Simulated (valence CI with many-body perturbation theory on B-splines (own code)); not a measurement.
Which ion has this spectrum?

A relativistic CI+MBPT calculation for an atom or ion with 39 electrons gives these levels (cm⁻¹):

```
   J  Parity        E     g
 3/2    even        0  0.76
 5/2    even   724243  1.06
 3/2    even   750350  1.15
 9/2    even   774953  1.02
 7/2    even   777828  1.03
 1/2    even   778231  1.77
 5/2    even   897091  1.20
 7/2    even  1490638  1.14
 9/2    even  1517808  1.13
 3/2    even  1537985  1.09
 1/2    even  1553424  1.55
 5/2    even  1553813  1.34
11/2    even  1563618  1.08
 7/2    even  1603892  1.07
```

The energies are calculated, and their last digits are not significant.

**Question.** Which is it?
A. Md62+
B. Fm61+
C. No63+
D. Lr64+

**Answer.** A. Md62+, ground level (4d3/2^3) J=3/2.

Timing: the calculation behind this took 39 s of wall time on one thread of Intel Xeon at 2.3 GHz. The host was shared, so the time is rough.
